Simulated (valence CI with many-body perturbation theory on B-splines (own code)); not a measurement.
Values are calculated unless marked as measured or tabulated.
**Ladder of approximations for Ra⁴⁶⁺**

Level of theory: configuration interaction combined with many-body perturbation theory (CI+MBPT): six valence electrons over a frozen Dirac-Fock core [Kr], radial functions for each j: 7 s, 7 p, 8 d, 6 f, 4 g, 1 h, with the one-electron correlation potential Σ1, the two-electron term Σ2, the three-electron term Σ3, Breit, model QED; selected CI, second order for the rest, scaled by the run's own slope (own B-spline code, finite nucleus).

No measured spectrum was set against this ion. As an estimate, large intervals hold to a few tenths of a per cent, small ones and those within an open d or f shell to about a per cent. Among the levels kept, up to 690 cm⁻¹ of a level comes from second order outside the variational space, and about a tenth of that is noise between levels of different J, which matters for small intervals. The list stops below the first excitations out of the core. Only levels of the ground parity were solved; by the run's estimate the other parity begins above the list, which can be wrong where configurations are misplaced.

Each rung adds one term. CI alone is the Dirac-Coulomb CI over the frozen core; QED comes last and gives the full result, which names the levels. Energies are above (4d3/2^4 4d5/2^2) J=4 on the same rung, in cm⁻¹.

Levels are named by their leading jj configuration (3d3/2^4 stands for four electrons in 3d with j = 3/2), which in mixed levels can hold well under half, so a name can repeat and another be missing. Letters in brackets count levels of one name in rising energy.

| Level | CI alone | + Σ1 | + Σ2 | + Σ3 | + Breit | Full |
| --- | --- | --- | --- | --- | --- | --- |
| (4d3/2^4 4d5/2^2) J=2 | 29634 | 29638 | 29734 | 28394 | 29390 | 29393 |
| (4d3/2^4 4d5/2^2) J=0 | 101586 | 101617 | 104407 | 101921 | 103745 | 103775 |
| (4d3/2^3 4d5/2^3) J=3 [a] | 329316 | 330548 | 333425 | 333677 | 328120 | 329013 |
| (4d3/2^3 4d5/2^3) J=4 [a] | 336355 | 337577 | 339305 | 339320 | 333246 | 334124 |
| (4d3/2^3 4d5/2^3) J=1 [a] | 347538 | 348768 | 352670 | 352101 | 347250 | 348146 |
| (4d3/2^3 4d5/2^3) J=5 | 374477 | 375719 | 375211 | 374257 | 366801 | 367684 |
| (4d3/2^3 4d5/2^3) J=6 | 379364 | 380621 | 379204 | 378126 | 369564 | 370448 |
| (4d3/2^3 4d5/2^3) J=2 [a] | 397595 | 398829 | 400113 | 397398 | 391763 | 392647 |
| (4d3/2^3 4d5/2^3) J=3 [b] | 404893 | 406139 | 406764 | 404925 | 398691 | 399578 |
| (4d3/2^3 4d5/2^3) J=0 | 437075 | 438306 | 437438 | 434535 | 429045 | 429918 |
| (4d3/2^3 4d5/2^3) J=1 [b] | 456509 | 457767 | 458078 | 454955 | 450334 | 451231 |
| (4d3/2^3 4d5/2^3) J=4 [b] | 462560 | 463833 | 463940 | 460687 | 454176 | 455074 |
| (4d3/2^3 4d5/2^3) J=2 [b] | 461956 | 463235 | 464146 | 461148 | 455620 | 456529 |
| (4d3/2^3 4d5/2^3) J=3 [c] | 467592 | 468843 | 468297 | 464795 | 459212 | 460095 |
| (4d3/2^2 4d5/2^4) J=2 [a] | 683070 | 685512 | 692033 | 690946 | 679837 | 681612 |
| (4d3/2^2 4d5/2^4) J=0 [a] | 692544 | 694973 | 702332 | 701627 | 691076 | 692840 |
| (4d3/2^2 4d5/2^4) J=4 [a] | 713483 | 715938 | 720274 | 718580 | 706015 | 707785 |
| (4d3/2^2 4d5/2^4) J=3 [a] | 722105 | 724547 | 728508 | 726784 | 715011 | 716773 |
| (4d3/2^2 4d5/2^4) J=5 | 734975 | 737455 | 739892 | 738198 | 724511 | 726287 |

(1) How does the ionisation energy move along the ladder, and which term matters most?

## Answers

(1) CI alone 2472.6, + Σ1 2475.4, + Σ2 2479.7, + Σ3 2479.8, + Breit 2478.6, + QED 2478.7 eV. The largest step is Σ2, 4.4 eV. NIST lists 2477 ± 4 eV (theoretical).

The run behind this took 20 min on one thread of Intel Xeon at 2.3 GHz. The host was shared with other jobs, which can slow a run.
